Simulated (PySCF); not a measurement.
An unknown is described by computed data only.

Formula: C2H11NSi3.

* Rotational structure: rotational constants A, B, C: 3.144, 1.130, 1.034 GHz [PBE0-D3(BJ)/def2-SVP]
* 1H NMR: chemical shifts (computed TMS as zero) by class: 5.44 (1 H), 4.87 (1 H), 4.78 (1 H), 4.76 (3 H), 0.71 (2 H), 0.58 (2 H), 0.21 (1 H) ppm [GIAO PBE0/pcSseg-1]
* UV, strongest line: among the 10 lowest singlet transitions: S6 at 6.68 eV (186 nm, f = 0.044) [TDDFT B3LYP/def2-SVPD]
* Valence photoelectron: vertical ionisation energy: 8.87 eV [ΔSCF B3LYP/def2-SVPD]
* XPS: Si2p3/2 106.3, Si2p3/2 106.5, Si2p3/2 107.0, C1s 289.3 (×2), N1s 404.0, Si1s 1846.1, Si1s 1846.5, Si1s 1846.9 eV [ΔSCF SCAN, pcX-2 on the ionised atom, pcseg-1 elsewhere, spin-free X2C, 2p3/2 from a spin–orbit splitting computed afterwards within the 2p shell]
* UV, first state: lowest singlet excitation: 5.72 eV (217 nm, f = 0.007) [TDDFT B3LYP/def2-SVPD]
* 13C NMR: chemical shifts (computed TMS as zero) by class: 1.6 (2 C) ppm [GIAO PBE0/pcSseg-1]
* NMR, other nuclei: isotropic shieldings of nuclei other than C and H, by class: 250 (1 N), 351 (1 Si), 392 (1 Si), 408 (1 Si) ppm [GIAO PBE0/pcSseg-1]

Gas-phase values; electronic properties from PySCF, density fitting. Levels stand in brackets. Isolated species at its PBE0-D3(BJ)/def2-SVP geometry (one conformer only). Each NMR value is the plain mean over a class of atoms that symmetry, rotation or inversion makes alike.

Task: Propose a structure and show how it fits.

Result: Numbering: `[SiH3:1][NH:2][SiH:3]1[CH2:4][SiH2:5][CH2:6]1`. Its formula, C2H11NSi3, gives 1 degree of unsaturation: 1 ring and 0 π bonds in the structure found. 2 carbons fall into 1 class: ring sp3 carbon bound to silicon [C4/C6] (1.6 ppm, 2 C, up to 4.8 ppm apart in this geometry). Hydrogen classes from least to most shielded: 1 H on an SiH silicon, Si3 (5.44 ppm), 1 H on an SiH2 silicon, Si5 (4.87 ppm), 1 H on an SiH2 silicon, Si5 (4.78 ppm), 3 H on an SiH3 silicon, Si1 (4.76 ppm), 2 H on 2 like atoms (sp3 carbon bound to silicon), C4/C6 (0.71 ppm), 2 H on 2 like atoms (sp3 carbon bound to silicon), C4/C6 (0.58 ppm), 1 H on a nitrogen bridging silicon atoms, N2 (0.21 ppm). The other shieldings belong to: 250 ppm, nitrogen bridging silicon atoms [N2]; 351 ppm, SiH silicon [Si3]; 392 ppm, SiH2 silicon [Si5]; 408 ppm, SiH3 silicon [Si1]. The core levels belong to: Si2p3/2 106.3 eV, SiH2 silicon [Si5]; Si2p3/2 106.5 eV, SiH silicon [Si3]; Si2p3/2 107.0 eV, SiH3 silicon [Si1]; C1s 289.3 eV, sp3 carbon bound to silicon [C4/C6]; N1s 404.0 eV, nitrogen bridging silicon atoms [N2]; Si1s 1846.1 eV, SiH2 silicon [Si5]; Si1s 1846.5 eV, SiH silicon [Si3]; Si1s 1846.9 eV, SiH3 silicon [Si1]. One atom of each topological class was ionised and stands for its class. The first electron is taken from the HOMO, whose largest Löwdin shares are 0.41 on the nitrogen bridging silicon atoms, 0.18 on an sp3 carbon bound to silicon, 0.09 on the SiH silicon and 0.08 on the SiH3 silicon. The optimised geometry has point group C1 and is an asymmetric top. Structure: `N([SiH]1C[SiH2]C1)[SiH3]`. Computed isomers that give other values at the same levels: `C/N=C/[SiH]([SiH3])[SiH3]` (13C chemical shifts (computed TMS as zero) by class: 180.1 (1 C), 57.3 (1 C) ppm). The assignments are read from this structure; whether some other isomer fits the data as well wasn't checked.

Shape of the structure used: `[SiH3:1][NH:2][SiH:3]1[CH2:4][SiH2:5][CH2:6]1`: Si1–N2–Si3–C4 -28°.

Timing: 5 timed runs behind this (inputs of 17 atoms) took 24 s to 4.7 min of wall time each (median 2.8 min), on one thread of Arm Neoverse N1 (where recorded). Of these: PBE0/pcSseg-1 NMR shielding (2 runs), 24 to 45 s each; PBE0-D3(BJ)/def2-SVP geometry optimisation, 4.3 min; TDDFT B3LYP/def2-SVPD, 4.7 min. The times give a sense of scale, and aren't a controlled comparison. Some hosts were shared with other jobs.
